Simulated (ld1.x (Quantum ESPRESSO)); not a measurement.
Rh (Z = 45): RRKJ pseudisation with PBEsol, fully relativistic reference atom.

ld1.x (Quantum ESPRESSO) 7.5 input, shortened:

```
&input
   title='Rh', zed=45., rel=2, dft='PBESOL', iswitch=3,
   config='[Kr] 4d8 5s0.5 5p0', rel_dist='average'
 /
 &inputp
   pseudotype=2, tm=.false., lloc=1,
   nlcc=.false.
 /
3
5S  1  0   0.50   0.00  2.80  2.80  0.0
4D  3  2   8.00   0.00  1.75  1.75  0.0
4P  2  1   6.00   0.00  1.90  1.90  0.0
 &test
   configts(1)='4p6 4d8 5s0.5 5p0'
 /
```

Open shells are filled in proportion to 2j + 1 (rel_dist='average').

All-electron outer shells of the reference configuration (PBEsol, scalar-relativistic, ld1.x):

```csv
shell,level (eV),outermost node (bohr),outermost maximum (bohr)
4s,-86.10,0.47,0.88
4p,-54.07,0.47,0.94
4d,-9.62,0.46,1.15
5s,-7.43,1.19,2.57
5p,-3.30,1.35,3.42
```

**Question.** Does this generation succeed?

**Answer.** No. ld1.x (Quantum ESPRESSO) 7.5 stopped with "compute_phi: phi has nodes before r_c": the RRKJ expansion in Bessel functions gave a pseudo-wave with a node inside its radius. Before that it printed "This function has    1 nodes for 0 < r <    2.769".

The run behind this lasted 0.13 s of wall time on one thread (processor not recorded).
